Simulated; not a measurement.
Cl$_{4}$Zr (SMILES [Cl][Zr]([Cl])([Cl])[Cl]), singlet, geometry from GFN2-xTB (such geometries of metal compounds can be far from the true shape) (all electrons, no relativity); BLYP/3-21G.

A correct input:

The program was given this input:
Input:
```yaml
crystal:
  periodic: [false, false, false]
  atoms:
    - {symbol: Zr, position_ang: [-0.00000000, 0.00000000, 0.00000000]}
    - {symbol: Cl, position_ang: [1.79919529, -0.56519177, -1.22978742]}
    - {symbol: Cl, position_ang: [0.64651622, 0.46587134, 2.10568355]}
    - {symbol: Cl, position_ang: [-0.98544887, 1.81277582, -0.90092002]}
    - {symbol: Cl, position_ang: [-1.46026264, -1.71345538, 0.02502389]}
basis:
  gaussian:
    orbitals: 3-21G.json
hamiltonian:
  xc: blyp
```
The basis file holds 3-21G in the JSON format of the Basis Set Exchange.

It converges to -5356.58569 Eh.

Edit:
```diff
   xc: blyp
+magnetization: {spin_polarized: true, initial_magnetization: 1}
```

Q: What happens when this is run?

A: initial_magnetization was given the multiplicity, not the unpaired electrons. The program stops before any SCF cycle: `Error: a molecule whose nuclei and cores have a total charge of 108 cannot have a net charge of 0 together with 1 unpaired electrons`.

Edit:
```diff
 crystal:
-  periodic: [false, false, false]
+  periodic: [true, true, true]
   atoms:
```

Q: What does the program do after this edit?

A: periodic was left true beside a Gaussian basis. The program stops before any SCF cycle: `Error: YAML parse error: error: line 2 column 3: crystal: missing field 'lattice' (a structure is typed as 'lattice' and 'atoms', a molecule's as 'atoms' in Å alone, or read from a run's directory, 'checkpoint')`.

Edit:
```diff
   xc: blyp
+total_charge: 1
```

Q: Predict the outcome of the edited job.

A: The charge was typed as 1. The run ends without an error, but with the wrong result: -5356.18005 Eh against -5356.58569 Eh for the correct input (254.5 kcal/mol). Signs: <S^2> 0.75 in place of 0.00.

Edit:
Input:
```diff
   gaussian:
-    orbitals: 3-21G.json
+    orbitals_basis: 3-21G.json
 hamiltonian:
```

Q: What does the program do after this edit?

A: A key is misspelt. The program stops before any SCF cycle: `Error: YAML parse error: error: line 11 column 5: unknown field 'orbitals_basis', expected one of orbitals, fitting, final_grid, nuclear_model, ghost_atoms, point_charges, symmetry_tolerance_ang, pivot_positions_ang, initial_orbitals, maximum_overlap, occupati`.
